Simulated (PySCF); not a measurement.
Computed with PySCF with PBE-D3(BJ)/def2-TZVP // PBE-D3(BJ)/def2-SVP. Isolated molecules, 0 K electronic values unless said otherwise. One relaxed conformer stands for a flexible species; it need not be the lowest. 

Reference species: [Zn(CH3)(OCH3)] (neutral, multiplicity 1).

| Quantity | Result |
|---|---|
| coordination number | 2 |
| charge on the central atom (Mulliken) | 0.36 e |

Changed species: [Zn(CH3)(SH)] (Y = SH; the reference has Y = OCH3).

Q: What does the change do to the coordination number and charge on the central atom (Mulliken)?

A: the coordination number hardly moves; the charge on the central atom (Mulliken) decreases by 0.06 e, to 0.30 e.
